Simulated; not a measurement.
# Molecular dynamics of BClF3H4N

Input:

```yaml
crystal:
  periodic: [false, false, false]
  atoms:
    - { symbol: B, position_ang: [-0.242894, -1.12198, 0.007356] }
    - { symbol: Cl, position_ang: [1.974934, -0.376753, 0.832088] }
    - { symbol: F, position_ang: [0.201141, -1.970434, -0.93528] }
    - { symbol: F, position_ang: [-0.728034, -1.603264, 1.163668] }
    - { symbol: H, position_ang: [-0.01773, 1.279385, -0.056152] }
    - { symbol: "N", position_ang: [-0.795595, 0.208038, -0.454182] }
    - { symbol: H, position_ang: [1.507968, 0.948026, 0.658076] }
    - { symbol: F, position_ang: [0.701552, 2.008725, 0.315588] }
    - { symbol: H, position_ang: [-0.873304, 0.25152, -1.478907] }
    - { symbol: H, position_ang: [-1.728041, 0.37664, -0.052353] }
basis:
  gaussian: { orbitals: def2-SVP }
hamiltonian:
  xc: revpbe
md:
  timestep: 0.5
  n_steps: 200
  ensemble: nve
  temperature: 100.0
  initial_velocities: maxwell_boltzmann
  seed: 7341
```

Run as:

```bash
$ dft run input.yaml --threads 2 --pin off --max-ram 3072MiB --backend cpu --events-out ev --progress --plain --runs-dir out
```

It starts at the highest image of a converged band, a first-order saddle point between two minima.

Output, in part (one step line in 4, the closing report, with atoms numbered from 0):

```
md step     0: t =     0.00 fs  T =   100.0 K  F+E_penalty+E_count = -22891.81373066 eV  E_kin = 0.103408 eV  conserved = -22891.71032266 eV  (29 SCF iters)
md step     4: t =     2.00 fs  T =    86.2 K  F+E_penalty+E_count = -22891.79932424 eV  E_kin = 0.089150 eV  conserved = -22891.71017447 eV  (32 SCF iters)
md step     8: t =     4.00 fs  T =    68.6 K  F+E_penalty+E_count = -22891.78109803 eV  E_kin = 0.070916 eV  conserved = -22891.71018200 eV  (32 SCF iters)
md step    12: t =     6.00 fs  T =    51.7 K  F+E_penalty+E_count = -22891.76355013 eV  E_kin = 0.053416 eV  conserved = -22891.71013434 eV  (32 SCF iters)
md step    16: t =     8.00 fs  T =    46.9 K  F+E_penalty+E_count = -22891.75861492 eV  E_kin = 0.048542 eV  conserved = -22891.71007340 eV  (32 SCF iters)
md step    20: t =    10.00 fs  T =    62.6 K  F+E_penalty+E_count = -22891.77496899 eV  E_kin = 0.064763 eV  conserved = -22891.71020612 eV  (32 SCF iters)
md step    24: t =    12.00 fs  T =    78.0 K  F+E_penalty+E_count = -22891.79079988 eV  E_kin = 0.080685 eV  conserved = -22891.71011488 eV  (31 SCF iters)
md step    28: t =    14.00 fs  T =   103.0 K  F+E_penalty+E_count = -22891.81676041 eV  E_kin = 0.106543 eV  conserved = -22891.71021748 eV  (31 SCF iters)
md step    32: t =    16.00 fs  T =   123.7 K  F+E_penalty+E_count = -22891.83808861 eV  E_kin = 0.127967 eV  conserved = -22891.71012204 eV  (31 SCF iters)
md step    36: t =    18.00 fs  T =   158.3 K  F+E_penalty+E_count = -22891.87371162 eV  E_kin = 0.163651 eV  conserved = -22891.71006052 eV  (31 SCF iters)
md step    40: t =    20.00 fs  T =   221.9 K  F+E_penalty+E_count = -22891.93963833 eV  E_kin = 0.229416 eV  conserved = -22891.71022234 eV  (31 SCF iters)
md step    44: t =    22.00 fs  T =   285.2 K  F+E_penalty+E_count = -22892.00572340 eV  E_kin = 0.294888 eV  conserved = -22891.71083504 eV  (30 SCF iters)
md step    48: t =    24.00 fs  T =   262.1 K  F+E_penalty+E_count = -22891.98137549 eV  E_kin = 0.271006 eV  conserved = -22891.71036988 eV  (30 SCF iters)
md step    52: t =    26.00 fs  T =   330.9 K  F+E_penalty+E_count = -22892.05245830 eV  E_kin = 0.342181 eV  conserved = -22891.71027744 eV  (30 SCF iters)
md step    56: t =    28.00 fs  T =   478.1 K  F+E_penalty+E_count = -22892.20582643 eV  E_kin = 0.494349 eV  conserved = -22891.71147766 eV  (31 SCF iters)
md step    60: t =    30.00 fs  T =   438.6 K  F+E_penalty+E_count = -22892.16379583 eV  E_kin = 0.453513 eV  conserved = -22891.71028273 eV  (30 SCF iters)
md step    64: t =    32.00 fs  T =   421.4 K  F+E_penalty+E_count = -22892.14553983 eV  E_kin = 0.435810 eV  conserved = -22891.70972989 eV  (31 SCF iters)
md step    68: t =    34.00 fs  T =   547.0 K  F+E_penalty+E_count = -22892.27631799 eV  E_kin = 0.565619 eV  conserved = -22891.71069896 eV  (31 SCF iters)
md step    72: t =    36.00 fs  T =   581.9 K  F+E_penalty+E_count = -22892.31445128 eV  E_kin = 0.601730 eV  conserved = -22891.71272151 eV  (30 SCF iters)
md step    76: t =    38.00 fs  T =   463.9 K  F+E_penalty+E_count = -22892.18857279 eV  E_kin = 0.479748 eV  conserved = -22891.70882448 eV  (28 SCF iters)
md step    80: t =    40.00 fs  T =   619.4 K  F+E_penalty+E_count = -22892.35304959 eV  E_kin = 0.640515 eV  conserved = -22891.71253433 eV  (28 SCF iters)
md step    84: t =    42.00 fs  T =   505.6 K  F+E_penalty+E_count = -22892.23275045 eV  E_kin = 0.522803 eV  conserved = -22891.70994787 eV  (28 SCF iters)
md step    88: t =    44.00 fs  T =   515.2 K  F+E_penalty+E_count = -22892.24250882 eV  E_kin = 0.532757 eV  conserved = -22891.70975206 eV  (29 SCF iters)
md step    92: t =    46.00 fs  T =   667.2 K  F+E_penalty+E_count = -22892.40307675 eV  E_kin = 0.689889 eV  conserved = -22891.71318765 eV  (28 SCF iters)
md step    96: t =    48.00 fs  T =   498.7 K  F+E_penalty+E_count = -22892.22405180 eV  E_kin = 0.515677 eV  conserved = -22891.70837518 eV  (28 SCF iters)
md step   100: t =    50.00 fs  T =   611.6 K  F+E_penalty+E_count = -22892.34556687 eV  E_kin = 0.632428 eV  conserved = -22891.71313901 eV  (29 SCF iters)
md step   104: t =    52.00 fs  T =   508.9 K  F+E_penalty+E_count = -22892.23673185 eV  E_kin = 0.526287 eV  conserved = -22891.71044446 eV  (28 SCF iters)
md step   108: t =    54.00 fs  T =   439.6 K  F+E_penalty+E_count = -22892.16399363 eV  E_kin = 0.454590 eV  conserved = -22891.70940319 eV  (30 SCF iters)
md step   112: t =    56.00 fs  T =   598.5 K  F+E_penalty+E_count = -22892.33170831 eV  E_kin = 0.618924 eV  conserved = -22891.71278450 eV  (29 SCF iters)
md step   116: t =    58.00 fs  T =   478.7 K  F+E_penalty+E_count = -22892.20398487 eV  E_kin = 0.495020 eV  conserved = -22891.70896536 eV  (28 SCF iters)
md step   120: t =    60.00 fs  T =   587.9 K  F+E_penalty+E_count = -22892.32088714 eV  E_kin = 0.607913 eV  conserved = -22891.71297439 eV  (28 SCF iters)
md step   124: t =    62.00 fs  T =   523.3 K  F+E_penalty+E_count = -22892.25197798 eV  E_kin = 0.541124 eV  conserved = -22891.71085359 eV  (28 SCF iters)
md step   128: t =    64.00 fs  T =   416.9 K  F+E_penalty+E_count = -22892.14054628 eV  E_kin = 0.431091 eV  conserved = -22891.70945570 eV  (30 SCF iters)
md step   132: t =    66.00 fs  T =   531.1 K  F+E_penalty+E_count = -22892.26170756 eV  E_kin = 0.549245 eV  conserved = -22891.71246295 eV  (29 SCF iters)
md step   136: t =    68.00 fs  T =   413.8 K  F+E_penalty+E_count = -22892.13727434 eV  E_kin = 0.427935 eV  conserved = -22891.70933927 eV  (28 SCF iters)
md step   140: t =    70.00 fs  T =   491.7 K  F+E_penalty+E_count = -22892.22101001 eV  E_kin = 0.508415 eV  conserved = -22891.71259510 eV  (29 SCF iters)
md step   144: t =    72.00 fs  T =   472.0 K  F+E_penalty+E_count = -22892.19894921 eV  E_kin = 0.488088 eV  conserved = -22891.71086078 eV  (29 SCF iters)
md step   148: t =    74.00 fs  T =   446.2 K  F+E_penalty+E_count = -22892.17110599 eV  E_kin = 0.461392 eV  conserved = -22891.70971381 eV  (30 SCF iters)
md step   152: t =    76.00 fs  T =   580.7 K  F+E_penalty+E_count = -22892.31347246 eV  E_kin = 0.600519 eV  conserved = -22891.71295380 eV  (29 SCF iters)
md step   156: t =    78.00 fs  T =   492.5 K  F+E_penalty+E_count = -22892.21834351 eV  E_kin = 0.509235 eV  conserved = -22891.70910822 eV  (29 SCF iters)
md step   160: t =    80.00 fs  T =   560.4 K  F+E_penalty+E_count = -22892.29203539 eV  E_kin = 0.579453 eV  conserved = -22891.71258276 eV  (28 SCF iters)
md step   164: t =    82.00 fs  T =   456.8 K  F+E_penalty+E_count = -22892.18284176 eV  E_kin = 0.472370 eV  conserved = -22891.71047147 eV  (28 SCF iters)
md step   168: t =    84.00 fs  T =   455.5 K  F+E_penalty+E_count = -22892.18150807 eV  E_kin = 0.471065 eV  conserved = -22891.71044295 eV  (28 SCF iters)
md step   172: t =    86.00 fs  T =   476.4 K  F+E_penalty+E_count = -22892.20496318 eV  E_kin = 0.492602 eV  conserved = -22891.71236113 eV  (28 SCF iters)
md step   176: t =    88.00 fs  T =   477.5 K  F+E_penalty+E_count = -22892.20499634 eV  E_kin = 0.493799 eV  conserved = -22891.71119712 eV  (29 SCF iters)
md step   180: t =    90.00 fs  T =   505.4 K  F+E_penalty+E_count = -22892.23373529 eV  E_kin = 0.522573 eV  conserved = -22891.71116229 eV  (28 SCF iters)
md step   184: t =    92.00 fs  T =   451.7 K  F+E_penalty+E_count = -22892.17748761 eV  E_kin = 0.467107 eV  conserved = -22891.71038050 eV  (29 SCF iters)
md step   188: t =    94.00 fs  T =   536.4 K  F+E_penalty+E_count = -22892.26692554 eV  E_kin = 0.554700 eV  conserved = -22891.71222599 eV  (28 SCF iters)
md step   192: t =    96.00 fs  T =   415.0 K  F+E_penalty+E_count = -22892.13819184 eV  E_kin = 0.429111 eV  conserved = -22891.70908059 eV  (28 SCF iters)
md step   196: t =    98.00 fs  T =   541.0 K  F+E_penalty+E_count = -22892.27356107 eV  E_kin = 0.559471 eV  conserved = -22891.71408994 eV  (29 SCF iters)
md step   200: t =   100.00 fs  T =   398.4 K  F+E_penalty+E_count = -22892.12144198 eV  E_kin = 0.411934 eV  conserved = -22891.70950847 eV  (28 SCF iters)
Total energy: -22892.12147962 eV, -841.2699475389 hartree
Atom 0 at     0.141935    -1.287474     0.156171 Å, force    -1.807881    -0.620568    -0.233955 eV/Å
Atom 1 at     1.754611    -0.470069     0.650874 Å, force    -0.011705    -0.249110     0.026170 eV/Å
Atom 2 at     0.187020    -2.280687    -0.835489 Å, force     0.449816     1.306749     0.546126 eV/Å
Atom 3 at    -0.728074    -1.701918     1.180256 Å, force     1.004237     0.745575    -0.444870 eV/Å
Atom 4 at    -0.436827     1.003872    -0.178298 Å, force     0.962580     2.154817     0.957432 eV/Å
Atom 5 at    -0.729959     0.148945    -0.562425 Å, force    -0.573036    -2.809992    -0.797194 eV/Å
Atom 6 at     1.383404     1.853993     0.718939 Å, force    -1.264342     2.134939    -0.363574 eV/Å
Atom 7 at     0.872513     2.715533     0.559769 Å, force     1.203740    -2.498520     0.332385 eV/Å
Atom 8 at    -0.553571     0.171048    -1.578889 Å, force    -0.083106     0.044878     0.074198 eV/Å
Atom 9 at    -1.749993     0.089658    -0.405553 Å, force     0.119696    -0.208769    -0.096716 eV/Å
Dipole moment:    -0.471944     0.471603    -0.486932 e Å
```

The run went to its last step. The conserved energy stayed within 0.38 meV per atom of its start (net change 0.081 meV per atom), so the integration is sound. The kinetic energy rose, since the run started high on the potential surface and went downhill. It ends in pieces (BClF2H3N + FH), so much of that is their flight and rotation, not heat. A run of 0.1 ps of so small a system gives no equilibrium averages. The orbitals stay closed-shell, which can raise the energy where a bond breaks towards radicals; this wasn't checked here.

Between its relaxed ends the band would form Cl2–H7, H5–F8 and break B1–Cl2, H5–N6, H7–F8. These pairs go: Cl2–H7 1.42 → 2.35 Å, H5–F8 1.09 → 2.28 Å, B1–Cl2 2.48 → 1.87 Å, H5–N6 1.38 → 0.98 Å, H7–F8 1.38 → 1.01 Å. In the last frame they stand as before the step (other bonds may differ from the relaxed reactants and products). It ends as BClF2H3N + FH. Pairs count as bonded within 1.25 times the sum of covalent radii (0.12 Å more for H–H).

Last frame:

```xyz
10
Properties=species:S:1:pos:R:3
B 0.142 -1.288 0.156
Cl 1.755 -0.470 0.651
F 0.187 -2.281 -0.836
F -0.728 -1.702 1.180
H -0.437 1.004 -0.178
N -0.730 0.149 -0.562
H 1.383 1.854 0.719
F 0.873 2.716 0.560
H -0.554 0.171 -1.579
H -1.750 0.090 -0.406
```

Run time: 4.8 min on 2 threads of Intel(R) Xeon(R) Platinum 8375C CPU @ 2.90GHz (Ice Lake), on a shared host, peak memory 0.17 GiB.
